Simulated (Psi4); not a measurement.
Cl3In (SMILES [Cl][In]([Cl])[Cl]), singlet, geometry from GFN2-xTB (such geometries of metal compounds can be far from the true shape) (all electrons, no relativity).

Input for Psi4:
```
memory 2 GB

molecule {
0 1
In   -0.00000000   -0.00000000    0.00000000
Cl    2.24449596   -0.20389963   -0.44000345
Cl   -0.90325628   -1.01151285    1.85308124
Cl   -1.34123968    1.21541248   -1.41307779
}

set {
  basis sto-3g
  scf_type pk
}

energy('scf')
print_variables()
```

**Question.** Estimate the nuclear repulsion energy that HF/STO-3G (Psi4) returns for this input.

**Answer.** 691.2460 Eh

**Question.** Give the dipole moment at the level HF/STO-3G.

**Answer.** 0.00 D

**Question.** What is the computed total energy (HF/STO-3G)?

**Answer.** -191755.6232 eV

**Question.** What is the computed number of basis functions (HF/STO-3G)?

**Answer.** 54
